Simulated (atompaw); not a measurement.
Scattering properties, PAW (atompaw) potential for iodine

* Element: I (Z = 53)
* Generator: atompaw 4.2.0.5
* Type: PAW
* Functional: PBEsol
* Relativity: scalar-relativistic
* Frozen core: [Kr] 4d10
* Valence charge: 7
* Reference configuration: 5s2 5p5
* Partial waves: 5s (bound): rc 1.90 bohr; 5s channel at 1.5 Ry: rc 1.90 bohr; 5p (bound): rc 1.90 bohr; 5p channel at 3.75 Ry: rc 1.90 bohr
* Local potential: bessel scheme, radius 1.75 bohr
* Core correction: smooth core density matched at 1.05 bohr
* Augmentation charge: besselshape compensation charge, radius 1.75 bohr; PAW radius 1.90 bohr; waves and projectors: custom rrkj vanderbiltortho

The phase is arctan(r·u′/u) with u = r·R(r), unwrapped; energies in Ry, scanned from -3 to 5 Ry. A pole is an energy at which the radial function vanishes at the test radius. The pseudo phase is shifted by a multiple of π to meet the all-electron one at the reference energy, and phase errors are pseudo minus all-electron; the curves can meet again beyond the range given. Levels narrower than the energy grid can be missing from the lists of poles.

| channel | radius (bohr) | reference energy (Ry) | poles, all-electron | poles, pseudo | unbroken range about the reference energy with phases within 0.05 rad | phase error 1 Ry above the reference energy (rad) |
| --- | --- | --- | --- | --- | --- | --- |
| s | 1.90 | -1.28 | 2.67 | 2.67 | the whole range | -0.000 |
| p | 1.90 | -0.52 | 4.77 | 4.76 | the whole range | -0.001 |

Phases in the p channel:

```json
{"E (Ry)": "-3.00", "all-electron": "1.169", "pseudo": "1.167"}
{"E (Ry)": "-2.76", "all-electron": "1.142", "pseudo": "1.141"}
{"E (Ry)": "-2.52", "all-electron": "1.111", "pseudo": "1.110"}
{"E (Ry)": "-2.28", "all-electron": "1.074", "pseudo": "1.073"}
{"E (Ry)": "-2.04", "all-electron": "1.030", "pseudo": "1.028"}
{"E (Ry)": "-1.80", "all-electron": "0.974", "pseudo": "0.973"}
{"E (Ry)": "-1.56", "all-electron": "0.905", "pseudo": "0.904"}
{"E (Ry)": "-1.32", "all-electron": "0.816", "pseudo": "0.815"}
{"E (Ry)": "-1.08", "all-electron": "0.699", "pseudo": "0.699"}
{"E (Ry)": "-0.84", "all-electron": "0.545", "pseudo": "0.545"}
{"E (Ry)": "-0.60", "all-electron": "0.343", "pseudo": "0.343"}
{"E (Ry)": "-0.36", "all-electron": "0.091", "pseudo": "0.091"}
{"E (Ry)": "-0.12", "all-electron": "-0.192", "pseudo": "-0.192"}
{"E (Ry)": "0.12", "all-electron": "-0.464", "pseudo": "-0.465"}
{"E (Ry)": "0.36", "all-electron": "-0.695", "pseudo": "-0.695"}
{"E (Ry)": "0.60", "all-electron": "-0.874", "pseudo": "-0.875"}
{"E (Ry)": "0.84", "all-electron": "-1.010", "pseudo": "-1.010"}
{"E (Ry)": "1.08", "all-electron": "-1.113", "pseudo": "-1.114"}
{"E (Ry)": "1.32", "all-electron": "-1.193", "pseudo": "-1.193"}
{"E (Ry)": "1.56", "all-electron": "-1.256", "pseudo": "-1.256"}
{"E (Ry)": "1.80", "all-electron": "-1.306", "pseudo": "-1.307"}
{"E (Ry)": "2.04", "all-electron": "-1.348", "pseudo": "-1.348"}
{"E (Ry)": "2.28", "all-electron": "-1.383", "pseudo": "-1.383"}
{"E (Ry)": "2.52", "all-electron": "-1.412", "pseudo": "-1.413"}
{"E (Ry)": "2.76", "all-electron": "-1.438", "pseudo": "-1.438"}
{"E (Ry)": "3.00", "all-electron": "-1.460", "pseudo": "-1.460"}
{"E (Ry)": "3.24", "all-electron": "-1.480", "pseudo": "-1.480"}
{"E (Ry)": "3.48", "all-electron": "-1.498", "pseudo": "-1.498"}
{"E (Ry)": "3.72", "all-electron": "-1.514", "pseudo": "-1.514"}
{"E (Ry)": "3.96", "all-electron": "-1.529", "pseudo": "-1.529"}
{"E (Ry)": "4.20", "all-electron": "-1.542", "pseudo": "-1.542"}
{"E (Ry)": "4.44", "all-electron": "-1.555", "pseudo": "-1.555"}
{"E (Ry)": "4.68", "all-electron": "-1.567", "pseudo": "-1.567"}
{"E (Ry)": "4.92", "all-electron": "-1.578", "pseudo": "-1.578"}
```

Timing: the atompaw run behind this took 3.4 s (wall time) on one thread (processor not recorded).
